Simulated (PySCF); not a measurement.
Input for PySCF:
```python
from pyscf import gto, scf, dft

mol = gto.M(
    atom='''
C    -0.72467034   -1.00780495   -0.78977105
N     0.32539019   -0.24486326    0.00718711
C     1.49803391   -0.55759693    0.07483866
C    -0.16612186    0.87336485    0.60743944
O    -1.39007086    1.33403706    0.31465396
H    -0.28359374   -1.91867729   -1.25230459
H    -1.48684957   -0.63354399   -1.04465136
H     1.69977842   -1.50885430    0.79357213
H     2.11576813    0.02463818    0.81982819
H     2.14020361   -0.78925898   -0.85588930
H     0.54140654    1.42694190    1.07270105
''',
    basis='sto-3g',
    spin=1,
    verbose=3,
)

mf = dft.UKS(mol)
mf.xc = 'r2scan'
mf.kernel()
g = mf.nuc_grad_method()
grad = g.kernel()
```

Q: What does this run give for the Mulliken (on the basis functions themselves) charges in atom order, <S^2>?

A: 
```json
{
  "Mulliken (on the basis functions themselves) charges in atom order": "C1 -0.10, N2 -0.23, C3 -0.09, C4 0.09, O5 -0.20, H6 0.09, H7 0.13, H8 0.05, H9 0.10, H10 0.08, H11 0.09",
  "<S^2>": "0.761"
}
```

These values belong to the state on which the SCF converged, which isn't shown to be the lowest.
